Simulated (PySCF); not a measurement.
Isomers of C5H12O2Si2.

All values: PBE0/pcSseg-1 (PySCF) at GFN2-xTB geometries, gas phase, one conformer each.

**Question.** Rank by HOMO energy, lowest first.
A. `[CH:1]#[C:2][CH2:3][Si@H:4]([O:5][CH3:6])[O:7][SiH2:8][CH3:9]` with C2–C3–Si4–O5 169°, C3–Si4–O5–C6 -173°, C3–Si4–O7–Si8 -43°, Si4–O7–Si8–C9 -50°
B. `[O:1]=[C:2]1[CH2:3][O:4][C@@H:5]([CH2:6][CH2:7][SiH3:8])[SiH2:9]1` with O4–C5–C6–C7 -165°, C5–C6–C7–Si8 -179°, O1–C2–C3–O4 -167°, C2–C3–O4–C5 -42°, C3–O4–C5–C6 -79°, O4–C5–Si9–C2 -28°
C. `[CH:1]#[C:2][Si@@H:3]([O:4][CH3:5])[O:6][CH2:7][CH2:8][SiH3:9]` with C2–Si3–O4–C5 -58°, C2–Si3–O6–C7 57°, Si3–O6–C7–C8 -171°, O6–C7–C8–Si9 -37°
D. `[CH2:1]=[CH:2][CH2:3][Si@@:4]([OH:5])([SiH3:6])[O:7][CH:8]=[CH2:9]` with C1–C2–C3–Si4 106°, C2–C3–Si4–O5 -68°, C3–Si4–O5–H 50°, C3–Si4–O7–C8 156°, Si4–O7–C8–C9 167°
E. `[CH2:1]=[CH:2][Si@@H:3]([O:4][CH3:5])[C:6](=[CH2:7])[O:8][SiH3:9]` with C1–C2–Si3–O4 158°, C2–Si3–O4–C5 -60°, C2–Si3–C6–C7 -118°, Si3–C6–O8–Si9 -177°

**Answer.** C (-8.19 eV), A (-7.41 eV), E (-6.93 eV), D (-6.75 eV), B (-6.59 eV).

**Question.** Rank by dipole moment, highest first.
A. `[CH3:1][SiH:2]([CH3:3])/[CH:4]=[CH:5]/[C:6](=[O:7])[O:8][SiH3:9]` with C1–Si2–C4–C5 -120°, C4–C5–C6–O7 0°, C5–C6–O8–Si9 180°
B. `[CH:1]#[C:2][Si@@H:3]([O:4][CH3:5])[O:6][CH2:7][CH2:8][SiH3:9]` with C2–Si3–O4–C5 -58°, C2–Si3–O6–C7 57°, Si3–O6–C7–C8 -171°, O6–C7–C8–Si9 -37°
C. `[CH2:1]=[CH:2][O:3][Si@:4]([OH:5])([SiH3:6])[C:7](=[CH2:8])[CH3:9]` with C1–C2–O3–Si4 177°, C2–O3–Si4–O5 66°, O3–Si4–O5–H 55°, O3–Si4–C7–C8 -2°
D. `[O:1]=[C:2]1[CH2:3][O:4][C@@H:5]([CH2:6][CH2:7][SiH3:8])[SiH2:9]1` with O4–C5–C6–C7 -165°, C5–C6–C7–Si8 -179°, O1–C2–C3–O4 -167°, C2–C3–O4–C5 -42°, C3–O4–C5–C6 -79°, O4–C5–Si9–C2 -28°
E. `[CH:1]#[C:2][CH2:3][Si@H:4]([O:5][CH3:6])[O:7][SiH2:8][CH3:9]` with C2–C3–Si4–O5 169°, C3–Si4–O5–C6 -173°, C3–Si4–O7–Si8 -43°, Si4–O7–Si8–C9 -50°
F. `[OH:1][CH2:2][CH2:3][C:4]1=[C:5]([CH2:6][OH:7])[SiH2:8][SiH2:9]1` with H–O1–C2–C3 66°, O1–C2–C3–C4 -57°, C2–C3–C4–C5 102°, C4–C5–C6–O7 -77°, C5–C6–O7–H 58°

**Answer.** F (2.82 D), B (2.54 D), D (2.32 D), A (1.52 D), C (1.21 D), E (0.98 D).

**Question.** Rank by the highest Hirshfeld charge on any atom, highest value first.
A. `[CH3:1][SiH:2]([CH3:3])/[CH:4]=[CH:5]/[C:6](=[O:7])[O:8][SiH3:9]` with C1–Si2–C4–C5 -120°, C4–C5–C6–O7 0°, C5–C6–O8–Si9 180°
B. `[CH2:1]=[CH:2][CH2:3][Si@@:4]([OH:5])([SiH3:6])[O:7][CH:8]=[CH2:9]` with C1–C2–C3–Si4 106°, C2–C3–Si4–O5 -68°, C3–Si4–O5–H 50°, C3–Si4–O7–C8 156°, Si4–O7–C8–C9 167°
C. `[O:1]=[C:2]1[CH2:3][O:4][C@@H:5]([CH2:6][CH2:7][SiH3:8])[SiH2:9]1` with O4–C5–C6–C7 -165°, C5–C6–C7–Si8 -179°, O1–C2–C3–O4 -167°, C2–C3–O4–C5 -42°, C3–O4–C5–C6 -79°, O4–C5–Si9–C2 -28°
D. `[CH2:1]=[CH:2][Si@@H:3]([O:4][CH3:5])[C:6](=[CH2:7])[O:8][SiH3:9]` with C1–C2–Si3–O4 158°, C2–Si3–O4–C5 -60°, C2–Si3–C6–C7 -118°, Si3–C6–O8–Si9 -177°
E. `[CH:1]#[C:2][CH2:3][Si@H:4]([O:5][CH3:6])[O:7][SiH2:8][CH3:9]` with C2–C3–Si4–O5 169°, C3–Si4–O5–C6 -173°, C3–Si4–O7–Si8 -43°, Si4–O7–Si8–C9 -50°
F. `[OH:1][CH2:2][CH2:3][C:4]1=[C:5]([CH2:6][OH:7])[SiH2:8][SiH2:9]1` with H–O1–C2–C3 66°, O1–C2–C3–C4 -57°, C2–C3–C4–C5 102°, C4–C5–C6–O7 -77°, C5–C6–O7–H 58°

**Answer.** E (+0.475 e), B (+0.417 e), D (+0.406 e), A (+0.387 e), C (+0.320 e), F (+0.237 e).

All values together:

```csv
SMILES,μ (D),HOMO (eV),LUMO (eV),lowest IAO charge (e),highest IAO charge (e),lowest Hirshfeld charge (e),highest Hirshfeld charge (e)
OCCC1=C(CO)[SiH2][SiH2]1,2.82,-7.34,-0.76,-0.554 (O),+0.443 (Si),-0.240 (O),+0.237 (Si)
O=C1CO[C@@H](CC[SiH3])[SiH2]1,2.32,-6.59,-1.44,-0.530 (C),+0.625 (Si),-0.224 (O),+0.320 (Si)
C=CO[Si@](O)([SiH3])C(=C)C,1.21,-6.90,-0.49,-0.790 (O),+1.175 (Si),-0.309 (O),+0.403 (Si)
CC(C)O[Si@H](O)C#C[SiH3],2.10,-8.08,-0.62,-0.786 (O),+1.349 (Si),-0.306 (O),+0.477 (Si)
C#C[Si@@H](OC)OCC[SiH3],2.54,-8.19,-0.36,-0.632 (O),+1.354 (Si),-0.220 (O),+0.475 (Si)
C=C[Si@@H](OC)C(=C)O[SiH3],0.98,-6.93,-0.51,-0.639 (O),+1.138 (Si),-0.220 (O),+0.406 (Si)
C#CC[Si@H](OC)O[SiH2]C,0.98,-7.41,0.79,-0.884 (O),+1.354 (Si),-0.302 (O),+0.475 (Si)
C[SiH](C)/C=C/C(=O)O[SiH3],1.52,-8.10,-1.67,-0.719 (C),+0.930 (Si),-0.251 (O),+0.387 (Si)
C=CC[Si@@](O)([SiH3])OC=C,1.57,-6.75,-0.26,-0.795 (O),+1.229 (Si),-0.308 (O),+0.417 (Si)
```

Conformers: `[OH:1][CH2:2][CH2:3][C:4]1=[C:5]([CH2:6][OH:7])[SiH2:8][SiH2:9]1` with H–O1–C2–C3 66°, O1–C2–C3–C4 -57°, C2–C3–C4–C5 102°, C4–C5–C6–O7 -77°, C5–C6–O7–H 58°; `[O:1]=[C:2]1[CH2:3][O:4][C@@H:5]([CH2:6][CH2:7][SiH3:8])[SiH2:9]1` with O4–C5–C6–C7 -165°, C5–C6–C7–Si8 -179°, O1–C2–C3–O4 -167°, C2–C3–O4–C5 -42°, C3–O4–C5–C6 -79°, O4–C5–Si9–C2 -28°; `[CH2:1]=[CH:2][O:3][Si@:4]([OH:5])([SiH3:6])[C:7](=[CH2:8])[CH3:9]` with C1–C2–O3–Si4 177°, C2–O3–Si4–O5 66°, O3–Si4–O5–H 55°, O3–Si4–C7–C8 -2°; `[CH3:1][CH:2]([CH3:3])[O:4][Si@H:5]([OH:6])[C:7]#[C:8][SiH3:9]` with C1–C2–O4–Si5 -95°, C2–O4–Si5–O6 174°, O4–Si5–O6–H -33°; `[CH:1]#[C:2][Si@@H:3]([O:4][CH3:5])[O:6][CH2:7][CH2:8][SiH3:9]` with C2–Si3–O4–C5 -58°, C2–Si3–O6–C7 57°, Si3–O6–C7–C8 -171°, O6–C7–C8–Si9 -37°; `[CH2:1]=[CH:2][Si@@H:3]([O:4][CH3:5])[C:6](=[CH2:7])[O:8][SiH3:9]` with C1–C2–Si3–O4 158°, C2–Si3–O4–C5 -60°, C2–Si3–C6–C7 -118°, Si3–C6–O8–Si9 -177°; `[CH:1]#[C:2][CH2:3][Si@H:4]([O:5][CH3:6])[O:7][SiH2:8][CH3:9]` with C2–C3–Si4–O5 169°, C3–Si4–O5–C6 -173°, C3–Si4–O7–Si8 -43°, Si4–O7–Si8–C9 -50°; `[CH3:1][SiH:2]([CH3:3])/[CH:4]=[CH:5]/[C:6](=[O:7])[O:8][SiH3:9]` with C1–Si2–C4–C5 -120°, C4–C5–C6–O7 0°, C5–C6–O8–Si9 180°; `[CH2:1]=[CH:2][CH2:3][Si@@:4]([OH:5])([SiH3:6])[O:7][CH:8]=[CH2:9]` with C1–C2–C3–Si4 106°, C2–C3–Si4–O5 -68°, C3–Si4–O5–H 50°, C3–Si4–O7–C8 156°, Si4–O7–C8–C9 167°.

Cost: 9 timed runs behind this (PBE0/pcSseg-1 NMR shielding; inputs of 21 atoms) took 47 s to 2.6 min of wall time each (median 69 s), on one thread of various Arm Neoverse and Intel Xeon processors. The hosts were shared, so the times are rough.
